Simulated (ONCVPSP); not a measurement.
**Pseudopotential generation for chromium: ONCV, Wu-Cohen, fully relativistic.**

```json
{
  "Element": "chromium (Cr)",
  "Generator": "ONCVPSP 4.0.1",
  "Type": "optimised norm-conserving Vanderbilt (ONCV)",
  "Functional": "Wu-Cohen",
  "Relativity": "fully relativistic",
  "Frozen core": "[Ne]",
  "Valence charge": "14",
  "Reference configuration": "3s2 3p6 3d5 4s1",
  "Partial waves": "3s+4s: rc 1.60 bohr, ncon 4, nbas 7, qcut 8.4 1/bohr, 2 projectors; 3p: rc 0.95 bohr, ncon 4, nbas 7, qcut 10.3 1/bohr, 2 projectors, debl 0.6 Ha; 3d: rc 1.80 bohr, ncon 3, nbas 8, qcut 7.8 1/bohr, 2 projectors, debl 1.8 Ha",
  "Local potential": "polynomial inside 0.80 bohr (lpopt 5, dvloc0 4 Ha)",
  "Core correction": "none"
}
```

Open shells are filled in proportion to 2j + 1.

In the p channel the program set the typed energies aside and used -1.654, 0.250 Ha (j = l + 1/2; the other j can differ).

**Question.** Does the generator finish with these settings?

**Answer.** Yes, a potential is produced and its reference levels are reproduced.

**Question.** Estimate the cutoffs (Ha) at which the residual kinetic energy of the hardest occupied pseudo-wave falls to 1 and 0.1 mHa per electron.

**Answer.** 43 Ha and 82 Ha.

**Question.** Does the potential have ghost states?

**Answer.** No bound ghost flagged; no localised positive-energy state flagged.

**Question.** Which valence shell sets the plane-wave cutoff?

**Answer.** 3p: 43 Ha for 1 mHa per electron, against 25 Ha for 3d.

Its largest configuration-test error is +11 meV (3s2 3p6 3d4 4s0). 2 of 4 tests not solved or not reliable.

The ONCVPSP run behind this needed 4.2 s of wall time on one thread (processor not recorded).
